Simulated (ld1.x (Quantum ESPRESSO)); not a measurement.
# An odd input for ld1.x (Quantum ESPRESSO) 7.5 (tungsten)

Command:

```bash
ld1.x < W.in > W.out
```

Input:

```
&input
   title='W', zed=74., rel=1, dft='PZ', iswitch=3,
   config='[Xe] 4f14 5d4 6s2 6p0',
   nld=4, rlderiv=2.20, eminld=-8.0, emaxld=5.0, deld=0.04
 /
 &inputp
   pseudotype=1, tm=.true., lloc=0,
   nlcc=.false.,
   file_pseudopw='W.pp', file_wfcaegen='ae.wfc', file_wfcncgen='nc.wfc'
 /
4
5P  2  1   6.00   0.00  1.55  1.55  0.0
5D  3  2   4.00   0.00  2.00  2.00  0.0
4F  4  3  15.00   0.00  0.80  0.80  0.0
5S  1  0   2.00   0.00  1.60  1.60  0.0
 &test
   configts(1)='4f14 5s2 5p6 5d4 6s2 6p0'
 /
```

This is an input that runs to its end, with one change: occupation of 4F in the list raised by one against config. The unchanged file is no sound one. A Bessel basis up to 400 Ry misses an occupied level by 0.06 Ry, so cutoffs and ghosts were not judged. The potential misses its own reference levels by up to 1.3 eV, so it is not fit for use.

Task: How does the run end?

Result: The program refuses the input: "read_psconfig: occupations (l) wrong".

```
Program LD1 v.7.5

 %%%%%%%%%%%%%%%%%%%%%%%%%%%%%%%%%%%%%%%%%%%%%%%%%%%%%%%%%%%%%%%%%%%%%%%%%%%%%%
     Error in routine read_psconfig (3):
     occupations (l) wrong
 %%%%%%%%%%%%%%%%%%%%%%%%%%%%%%%%%%%%%%%%%%%%%%%%%%%%%%%%%%%%%%%%%%%%%%%%%%%%%%

     stopping ...
```
